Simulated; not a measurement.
Geometry optimisation, DFT r2SCAN-D3(BJ), scalar-relativistic, plane waves, PAW.

Input:

```yaml
crystal:
  lattice:
    - [10.04, 0.0, 0.0]
    - [-5.02, 8.694895, 0.0]
    - [0.0, 0.0, 11.0]
  atoms:
    - { symbol: B, position: [0.0, 0.0, 0.0909091] }
    - { symbol: "N", position: [0.1666667, 0.0833333, 0.0909091] }
    - { symbol: B, position: [0.0, 0.25, 0.0909091] }
    - { symbol: "N", position: [0.1666667, 0.3333333, 0.0909091] }
    - { symbol: B, position: [0.0, 0.5, 0.0909091] }
    - { symbol: "N", position: [0.1666667, 0.5833333, 0.0909091] }
    - { symbol: B, position: [0.0, 0.75, 0.0909091] }
    - { symbol: "N", position: [0.1666667, 0.8333333, 0.0909091] }
    - { symbol: B, position: [0.25, 0.0, 0.0909091] }
    - { symbol: "N", position: [0.4166667, 0.0833333, 0.0909091] }
    - { symbol: B, position: [0.25, 0.25, 0.0909091] }
    - { symbol: "N", position: [0.4166667, 0.3333333, 0.0909091] }
    - { symbol: B, position: [0.25, 0.5, 0.0909091] }
    - { symbol: "N", position: [0.4166667, 0.5833333, 0.0909091] }
    - { symbol: B, position: [0.25, 0.75, 0.0909091] }
    - { symbol: "N", position: [0.4166667, 0.8333333, 0.0909091] }
    - { symbol: B, position: [0.5, 0.0, 0.0909091] }
    - { symbol: "N", position: [0.6666667, 0.0833333, 0.0909091] }
    - { symbol: B, position: [0.5, 0.25, 0.0909091] }
    - { symbol: "N", position: [0.6666667, 0.3333333, 0.0909091] }
    - { symbol: B, position: [0.5, 0.5, 0.0909091] }
    - { symbol: "N", position: [0.6666667, 0.5833333, 0.0909091] }
    - { symbol: B, position: [0.5, 0.75, 0.0909091] }
    - { symbol: "N", position: [0.6666667, 0.8333333, 0.0909091] }
    - { symbol: B, position: [0.75, 0.0, 0.0909091] }
    - { symbol: "N", position: [0.9166667, 0.0833333, 0.0909091] }
    - { symbol: B, position: [0.75, 0.25, 0.0909091] }
    - { symbol: "N", position: [0.9166667, 0.3333333, 0.0909091] }
    - { symbol: B, position: [0.75, 0.5, 0.0909091] }
    - { symbol: "N", position: [0.9166667, 0.5833333, 0.0909091] }
    - { symbol: B, position: [0.75, 0.75, 0.0909091] }
    - { symbol: "N", position: [0.9166667, 0.8333333, 0.0909091] }
    - { symbol: C, position: [0.0489688, 0.7309454, 0.2290909] }
    - { symbol: O, position: [0.0489688, 0.7309454, 0.3345455] }
basis:
  ecutwfc: 500.0
kpoints:
  mp_grid: { grid: [1, 1, 1] }
hamiltonian:
  xc: r2scan
  dispersion: d3bj
scf:
  occupations: { method: gaussian, width: 0.05 }
  lower_state_search: "off"
relax:
  f_tol: 0.03
  max_steps: 60
  adjacent_minimum: "off"
```

Launched with:

```bash
$ dft run input.yaml --threads 4 --pin off --max-ram 10240MiB --backend cpu --events-out ev --progress --plain --runs-dir out
```

Task: Where does it end, and by what steps?

Result: The forces met the threshold. The force dipped under the threshold on the way, but the program's further checks kept it going. Limits of this set-up: coarse k mesh, slab without dipole correction. After 40 steps the energy has fallen by 3.745 eV; C33 moved furthest, 1.56 Å. Parted: B7–C33 (1.64 → 3.22 Å).

```tsv
step	energy less start (eV)	largest force component (eV/Å)	accepted
0	0.0000	7.245	yes
2	-2.4789	1.585	yes
4	-2.9230	1.172	yes
6	-3.5003	0.566	yes
8	-3.6925	0.505	yes
10	-3.7136	0.603	yes
12	-3.6876	2.161	no
14	-3.7217	0.141	yes
16	-3.7237	0.116	yes
18	-3.7257	0.424	yes
20	-3.7295	0.033	yes
22	-3.6536	4.023	no
24	-3.7371	0.057	yes
26	-3.7383	0.055	yes
28	-3.7398	0.460	yes
30	-3.7423	0.019	yes
32	-3.7427	0.595	yes
34	-3.7449	0.006	yes
36	-3.7451	0.075	yes
38	-3.7453	0.031	yes
40	-3.7453	0.007	yes
```

```xyz
34
Lattice="10.0400 0.0000 0.0000 -5.0200 8.6949 0.0000 0.0000 0.0000 11.0000" Properties=species:S:1:pos:R:3
B -0.031 0.025 0.934
N 1.224 0.750 0.937
B -1.286 2.199 0.937
N -0.031 2.923 0.937
B -2.540 4.372 0.929
N -1.286 5.097 0.926
B -3.797 6.547 0.927
N -2.541 7.271 0.931
B 2.479 0.026 0.936
N 3.734 0.750 0.940
B 1.224 2.199 0.939
N 2.479 2.923 0.940
B -0.031 4.372 0.935
N 1.224 5.097 0.937
B -1.285 6.546 0.929
N -0.031 7.271 0.936
B 4.989 0.025 0.939
N 6.244 0.750 0.939
B 3.734 2.199 0.940
N 4.989 2.924 0.939
B 2.479 4.373 0.939
N 3.734 5.097 0.937
B 1.224 6.546 0.938
N 2.479 7.271 0.937
B 7.499 0.025 0.938
N 8.754 0.750 0.937
B 6.244 2.199 0.938
N 7.499 2.924 0.935
B 4.989 4.373 0.936
N 6.244 5.097 0.930
B 3.734 6.547 0.934
N 4.989 7.271 0.926
C -3.174 6.222 4.070
O -2.192 5.684 4.197
```

Whether the end is a true minimum wasn't checked by a vibrational analysis.

Run time: 9.1 min on 4 threads of Intel(R) Xeon(R) Platinum 8488C (Sapphire Rapids) (shared host), peak memory 2.6 GiB.
